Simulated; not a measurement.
Consider the formal exchange of groups at a C–O bond: `CCO[SiH2]C` + `CS[SiH3]` → `CC[SiH2]SC` + `C[SiH2]O`.

Calculated with an electronic-structure code (gas phase, PBE0-D4/def2-TZVP geometries, no zero-point term in ΔE). CCSD(T)/CBS adds triple-zeta CCSD(T) − MP2 to the extrapolated MP2 energy (def2 sets, frozen cores). This one scheme is used for every species. Functionals use def2-TZVPP. B3LYP here is the variant with VWN-RPA as its local correlation; programs differ in this. Each species was taken in one conformer, which may not be the lowest.

Is it downhill or uphill in electronic energy at CCSD(T)/CBS, and by how much? (Best estimate.)

The program gave: Downhill: ΔE = -79.0 kJ/mol.

What do these levels give: B3LYP, HF/def2-TZVPP, MP2/def2-TZVPP, SCS-MP2/def2-TZVPP, CCSD(T)/def2-TZVPP, MP2/CBS(def2)? (An estimate is asked.)

Computed: B3LYP -66.6, HF/def2-TZVPP -58.0, MP2/def2-TZVPP -83.7, SCS-MP2/def2-TZVPP -75.2, CCSD(T)/def2-TZVPP -75.1, MP2/CBS(def2) -87.5 kJ/mol.

Largest T1 diagnostic among the species: 0.010.

In def2-TZVPP, CCSD(T) changes the Hartree–Fock value by −17.2 kJ/mol (the triples alone add −1.7 kJ/mol) and MP2 changes it by −25.7 kJ/mol. The D4 term adds −4.3 kJ/mol with B3LYP and −2.6 kJ/mol with PBE0; it sums over pairs of atoms, weighted by their polarisabilities, and B3LYP, whose exchange is more repulsive, gets the larger term.

Wall times of runs on species here (9 to 15 atoms): PBE0-D4/def2-TZVPP single point (4 runs), 1.2 to 6.5 s each on 2 to 4 threads, plus one NVIDIA H100 GPU for 2 of the runs; PBE0-D4/def2-TZVP vibrational analysis (2 runs), 39 s to 2.1 min each on 2 to 4 threads. They ran on AMD EPYC 7R13 or Arm Neoverse V2 (where recorded). Some hosts and some GPUs were shared, so the times are rough. The program was a development build.
